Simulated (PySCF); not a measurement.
Ligand-field analysis of [V(NCSe)4]-

The complex [V(NCSe)4]- (charge -1) contains V(III), shell d2. The structure is a PBE0-D3(BJ)/def2-SVP geometry optimised for multiplicity 3; coordination tetrahedral, point group C3v, metal–donor distances 1.91 Å.

```
13

V     0.000    0.000    0.000
N     1.103    1.106    1.106
C     1.774    1.800    1.800
Se    2.757    2.814    2.814
N     1.105   -1.105   -1.105
C     1.792   -1.792   -1.792
Se    2.796   -2.796   -2.796
N    -1.106   -1.103    1.106
C    -1.800   -1.774    1.800
Se   -2.814   -2.757    2.814
N    -1.106    1.106   -1.103
C    -1.800    1.800   -1.774
Se   -2.814    2.814   -2.757
```

Method (PySCF 2.14, density fitting): CASSCF(2,5) with orbitals averaged over all microstates of the shell, strongly contracted NEVPT2 on the averaged canonical orbitals; basis x2c-TZVPall on the metal, x2c-SVPall elsewhere; spin-free X2C; IEF-PCM dichloromethane; spin-orbit coupling by state interaction with the mean-field operator over all roots.

Spin-free states:

```tsv
2S+1	deg.	symmetry	cubic parent	free-ion term	CASSCF / cm⁻¹	NEVPT2 / cm⁻¹	f(ED)	occupations
3	1	3A2	3A2 1.00	3F 1.00	0	0	–	1.0 1.0 0.0 0.0 0.0
3	2	3E	3T2 1.00	3F 1.00	8621	9069	5.9e-08	0.5 0.5 0.5 0.2 0.2
3	1	3A1	3T2 1.00	3F 1.00	8628	9073	0	0.5 0.5 0.0 0.5 0.5
1	2	1E	1E 1.00	1D 0.74	13491	11329	–	1.0 1.0 0.0 0.0 0.0
3	2	3E	3T1 1.00	3F 0.89	14114	14466	2.3e-03	0.3 0.3 0.7 0.4 0.4
3	1	3A2	3T1 1.00	3F 0.88	14170	14507	1.2e-03	0.3 0.3 0.0 0.7 0.7
1	1	1A1	1A1 1.00	1G 0.94	22360	19545	–	0.8 0.8 0.1 0.1 0.1
1	1	1A1	1T2 1.00	1D 0.82	21650	19955	–	0.5 0.5 0.1 0.5 0.5
1	2	1E	1T2 1.00	1D 0.82	21659	19965	–	0.5 0.5 0.5 0.3 0.3
3	1	3A2	3T1 1.00	3P 0.88	24415	22283	1.6e-03	0.2 0.2 0.0 0.8 0.8
3	2	3E	3T1 1.00	3P 0.89	24443	22309	3.3e-03	0.2 0.2 0.8 0.4 0.4
1	2	1E	1T1 1.00	1G 1.00	25594	23551	–	0.5 0.5 0.5 0.2 0.2
1	1	1A2	1T1 1.00	1G 1.00	25600	23554	–	0.5 0.5 0.0 0.5 0.5
1	2	1E	1E 1.00	1G 0.74	31066	29680	–	0.0 0.0 0.6 0.6 0.6
1	3	–	1T2 1.00	1G 0.82	32961	31236	–	0.0 0.0 0.6 0.6 0.6
1	1	1A1	1A1 1.00	1S 0.94	55157	46940	–	0.2 0.2 0.6 0.6 0.6
```

Energies are counted from the ground state at NEVPT2 level. Weights follow the labels. f(ED) is the electric-dipole oscillator strength from the ground state at the fixed geometry, without vibronic coupling; occupations, where given, run over the ligand-field orbitals from the lowest.

## Ligand-field fit

```tsv
cm⁻¹	CASSCF
10Dq	8264
B	866
B, free ion	1086
C	3404
C, free ion	4071
rms of the fit	360
```

| orbital | CASSCF / cm⁻¹ | metal share | main function |
| --- | --- | --- | --- |
| 1 | 0 | 0.94 | degenerate set |
| 2 | 0 | 0.94 | degenerate set |
| 3 | 8256 | 0.86 | xy 0.33 |
| 4 | 8268 | 0.86 | degenerate set |
| 5 | 8268 | 0.86 | degenerate set |

ζ = 180 cm⁻¹, against 209 for the free ion.

## Spin-orbit levels

```json
{"E / cm⁻¹": "0.0", "deg.": "3", "make-up": "1.00 3A2"}
{"E / cm⁻¹": "9009.0", "deg.": "1", "make-up": "0.68 3E + 0.32 3A1"}
{"E / cm⁻¹": "9043.8", "deg.": "1", "make-up": "1.00 3E"}
{"E / cm⁻¹": "9044.6", "deg.": "2", "make-up": "0.55 3E + 0.45 3A1"}
{"E / cm⁻¹": "9075.3", "deg.": "2", "make-up": "0.64 3E + 0.35 3A1"}
{"E / cm⁻¹": "9109.6", "deg.": "2", "make-up": "0.80 3E + 0.20 3A1"}
{"E / cm⁻¹": "9112.3", "deg.": "1", "make-up": "0.68 3A1 + 0.32 3E"}
{"E / cm⁻¹": "11347.5", "deg.": "2", "make-up": "0.98 1E"}
{"E / cm⁻¹": "14372.6", "deg.": "2", "make-up": "0.95 3E + 0.04 3A2"}
{"E / cm⁻¹": "14394.1", "deg.": "1", "make-up": "0.60 3A2 + 0.39 3E"}
```

Only the lowest levels are listed: 17 of 45 states.

Magnetism:

The ground multiplet follows a spin Hamiltonian with S = 1, g = 1.929, 1.929, 1.929, D = -0.01 cm⁻¹, E/|D| = 0.00 (spin-orbit part alone); the lowest levels hold 100 % of the spin-free ground state. μeff is 2.80 μB at 300 K and 2.73 μB at 10 K; the spin-only value is 2.83 μB.

| T / K | χT / cm³ K mol⁻¹ | μeff / μB |
| --- | --- | --- |
| 2 | 0.931 | 2.73 |
| 5 | 0.931 | 2.73 |
| 10 | 0.932 | 2.73 |
| 20 | 0.934 | 2.73 |
| 30 | 0.936 | 2.73 |
| 50 | 0.939 | 2.74 |
| 75 | 0.943 | 2.75 |
| 100 | 0.948 | 2.75 |
| 150 | 0.956 | 2.77 |
| 200 | 0.965 | 2.78 |
| 250 | 0.973 | 2.79 |
| 300 | 0.982 | 2.80 |

Powder magnetisation at 2 K: 0.41 μB at 0.5 T, 0.78 μB at 1 T, 1.32 μB at 2 T, 1.62 μB at 3 T, 1.85 μB at 5 T, 1.91 μB at 7 T.

NEVPT2 on the d shell alone tends to put d–d bands too high for such charged or covalently bound ions.

The job took 93 s on one thread of Intel Xeon Platinum 8488C (shared host), with 288 basis functions and a peak of 1.2 GiB, launched as `OMP_NUM_THREADS=1 python lf_run.py task.json out`.
